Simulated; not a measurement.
Results of a calculation; reference values are marked as such.
Ds5+, configuration [Rn] 5f14 6d5.

Code: a radial shooting solver on a logarithmic mesh with Libxc functionals. Model: non-relativistic Kohn-Sham, PBE, spin-polarised, spherical densities, point nucleus; open shells are filled with parallel spins first (spin-orbit coupling, left out, can overturn this in heavy ions); relativity is left out, which matters for an element this heavy.

Energy parts (eV):
part                       energy
total                 -1067358.36
kinetic                1067184.45
electron-nucleus      -2524546.10
Hartree                 405829.32
exchange-correlation    -15826.04

Orbitals (lengths in bohr, moments of r in powers of bohr):
| orbital | occ. | eigenvalue (eV) | <r^2> | <r^4> | <1/r> |
|---|---|---|---|---|---|
| 1s down | 1 | -145650.5 | 0.0002517 | 1.594e-07 | 109.4 |
| 1s up | 1 | -145650.5 | 0.0002517 | 1.594e-07 | 109.4 |
| 2s up | 1 | -26247.02 | 0.003815 | 0.00002423 | 26.15 |
| 2s down | 1 | -26246.74 | 0.003815 | 0.00002423 | 26.15 |
| 2p up | 3 | -25545.70 | 0.002788 | 0.00001487 | 26.20 |
| 2p down | 3 | -25545.49 | 0.002788 | 0.00001487 | 26.20 |
| 3s up | 1 | -7066.846 | 0.02238 | 0.0007374 | 10.46 |
| 3s down | 1 | -7066.740 | 0.02237 | 0.0007373 | 10.46 |
| 3p up | 3 | -6709.899 | 0.02024 | 0.0006282 | 10.44 |
| 3p down | 3 | -6709.801 | 0.02024 | 0.0006282 | 10.44 |
| 3d up | 5 | -6042.592 | 0.01506 | 0.0003863 | 10.41 |
| 3d down | 5 | -6042.428 | 0.01506 | 0.0003863 | 10.41 |
| 4s up | 1 | -2010.292 | 0.09454 | 0.01253 | 4.909 |
| 4s down | 1 | -2010.142 | 0.09453 | 0.01253 | 4.909 |
| 4p up | 3 | -1835.163 | 0.09323 | 0.01242 | 4.843 |
| 4p down | 3 | -1834.999 | 0.09322 | 0.01242 | 4.843 |
| 4d up | 5 | -1505.970 | 0.08872 | 0.01180 | 4.719 |
| 4d down | 5 | -1505.766 | 0.08871 | 0.01179 | 4.719 |
| 4f up | 7 | -1042.239 | 0.07592 | 0.009608 | 4.538 |
| 4f down | 7 | -1042.045 | 0.07591 | 0.009606 | 4.539 |
| 5s up | 1 | -523.9035 | 0.3622 | 0.1813 | 2.410 |
| 5s down | 1 | -523.5460 | 0.3622 | 0.1812 | 2.410 |
| 5p up | 3 | -447.9924 | 0.3821 | 0.2048 | 2.328 |
| 5p down | 3 | -447.6365 | 0.3820 | 0.2045 | 2.327 |
| 5d up | 5 | -310.3694 | 0.4330 | 0.2738 | 2.150 |
| 5d down | 5 | -309.9809 | 0.4323 | 0.2723 | 2.151 |
| 5f up | 7 | -135.8927 | 0.5968 | 0.5893 | 1.801 |
| 5f down | 7 | -135.2335 | 0.5899 | 0.5712 | 1.807 |
| 6s up | 1 | -129.1425 | 1.596 | 3.542 | 1.084 |
| 6s down | 1 | -126.0670 | 1.575 | 3.460 | 1.095 |
| 6p up | 3 | -104.3714 | 1.860 | 4.890 | 0.9976 |
| 6p down | 3 | -100.9531 | 1.840 | 4.816 | 1.008 |
| 6d up | 5 | -64.8307 | 2.761 | 11.25 | 0.8092 |
| 6d down | 0 | -61.0393 | 2.791 | 11.64 | 0.8096 |

The highest occupied level is 6d up at -64.831 eV. The density falls to 0.001 e/bohr^3 at r = 3.18 bohr. Virial ratio -V/T = 2.00016.

Time and hardware: the calculation behind this needed 0.27 s (wall time) on one thread (processor not recorded).
